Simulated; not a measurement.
Results of a calculation; reference values are marked as such.
Species: Cn I. Configuration: [Rn] 5f14 6d10 7s2 (a chosen configuration; the ground configuration is not known). Level of theory: Dirac Kohn-Sham, PBE, spin-unpolarised, spherical densities, finite nucleus; Fermi nuclear charge, rms radius 6.07 fm (estimated from 0.836 A^(1/3) + 0.57 fm) (a radial shooting solver on a logarithmic mesh with Libxc functionals).

Normalised radial functions P(r) = r R(r) (large component), r in bohr:

```
   r/bohr * 6p3/2, o 6d3/2 (the largest magnitude, 1.05, reaches the edge; | marks zero, & curves that meet)
0.0009719                             &
 0.001328                             &
 0.001814                             &
 0.002478                             &
 0.003386                             o*
 0.004588                             o*
 0.006268                             o *
 0.008564                             o  *
   0.0117                             o   *
  0.01598                             |o   *
  0.02184                             | o   *
  0.02983                             |  o *
  0.04043                             |  *o
  0.05523                           * |     o
  0.07546                      *      |    o
   0.1031                      *      | o
   0.1408                         o   |*
   0.1924                     o       |         *
   0.2628                         o   |     *
   0.3562                    *        |     o
   0.4866              *              |          o
   0.6648                             | o*
   0.9083               o             |                       *
    1.241       o                     |                          *
    1.695         o                   |               *
    2.316                o            |     *
    3.139                       o     |*
    4.288                           o *
    5.858                            o*
    8.003                             &
```

6p3/2: eigenvalue -52.472 eV, 4 radial nodes at r = 0.0486, 0.135, 0.300, 0.642 bohr, <r> = 1.23 bohr, 90 % of the charge inside 1.76 bohr. 6d3/2: eigenvalue -10.154 eV, 3 radial nodes at r = 0.115, 0.295, 0.692 bohr, <r> = 1.67 bohr, 90 % of the charge inside 2.53 bohr.

Cost: the run behind this took 0.23 s on one thread (processor not recorded).
